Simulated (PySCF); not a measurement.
## Electron correlation in Ca⁻ (calcium, charge -1)

[Ar] 3d1 4s2, 2D determinant. All numbers are calculated (PySCF 2.14, no relativity, point nucleus, in def2-QZVPPD (11s6p4d3f, 70 functions)). Frozen: [Ne]; 11 electrons correlated.

| level | correlation energy (mhartree) |
| --- | --- |
| CCSD | -288.32 |
| (T) | -14.77 |
| CCSD(T) | -303.09 |

Diagnostics: T1 = 0.032, D1 = 0.1330, largest double amplitude 0.152.

The configuration of this anion was assumed by filling the next shell in order. It is not the known or likely ground configuration (Ca⁻, Sr⁻ and Ba⁻, for instance, bind a p electron), so these values are not the electron affinity of the element. T1 exceeds 0.03, a sign that the reference determinant is poor. A double-excitation amplitude exceeds 0.15, a sign of near-degeneracy.

Cost of the coupled-cluster step: roughly 16 core-seconds, for 11 correlated electrons.

Iterations:

```
CC2 = 0
CCSD nocc = (np.int64(6), np.int64(5)), nmo = (65, 65)
frozen orbitals [[0, 1, 2, 3, 4], [0, 1, 2, 3, 4]]
max_cycle = 100
direct = 0
conv_tol = 1e-08
conv_tol_normt = 1e-06
diis_space = 8
diis_start_cycle = 0
Init t2, MP2 energy = -0.257134377222514
Init E_corr(UCCSD) = -0.257134377224254
cycle = 1  E_corr(UCCSD) = -0.275980588508416  dE = -0.0188462113  norm(t1,t2) = 0.122598
cycle = 2  E_corr(UCCSD) = -0.283216767404998  dE = -0.0072361789  norm(t1,t2) = 0.0573823
cycle = 3  E_corr(UCCSD) = -0.287390327046117  dE = -0.00417355964  norm(t1,t2) = 0.0390298
cycle = 4  E_corr(UCCSD) = -0.288289662743786  dE = -0.000899335698  norm(t1,t2) = 0.017477
cycle = 5  E_corr(UCCSD) = -0.287927582308161  dE = 0.000362080436  norm(t1,t2) = 0.0107308
cycle = 6  E_corr(UCCSD) = -0.288433507407112  dE = -0.000505925099  norm(t1,t2) = 0.00357271
cycle = 7  E_corr(UCCSD) = -0.288298519566685  dE = 0.00013498784  norm(t1,t2) = 0.00115742
cycle = 8  E_corr(UCCSD) = -0.288296558323177  dE = 1.96124351e-06  norm(t1,t2) = 0.000476665
cycle = 9  E_corr(UCCSD) = -0.288326913761531  dE = -3.03554384e-05  norm(t1,t2) = 0.000206637
cycle = 10  E_corr(UCCSD) = -0.288315514512506  dE = 1.1399249e-05  norm(t1,t2) = 9.26875e-05
cycle = 11  E_corr(UCCSD) = -0.288317203724912  dE = -1.68921241e-06  norm(t1,t2) = 2.79505e-05
cycle = 12  E_corr(UCCSD) = -0.288317281579442  dE = -7.78545303e-08  norm(t1,t2) = 1.12248e-05
cycle = 13  E_corr(UCCSD) = -0.288317254519214  dE = 2.70602278e-08  norm(t1,t2) = 2.56772e-06
cycle = 14  E_corr(UCCSD) = -0.288317280533969  dE = -2.60147547e-08  norm(t1,t2) = 8.08578e-07
cycle = 15  E_corr(UCCSD) = -0.288317272922057  dE = 7.61191188e-09  norm(t1,t2) = 3.31561e-07
UCCSD converged
E(UCCSD) = -676.9630114836852  E_corr = -0.2883172729220571
UCCSD(T) correction = -0.0147694004919453
```

This basis was not built for core-valence correlation, so the inner-shell part is incomplete.
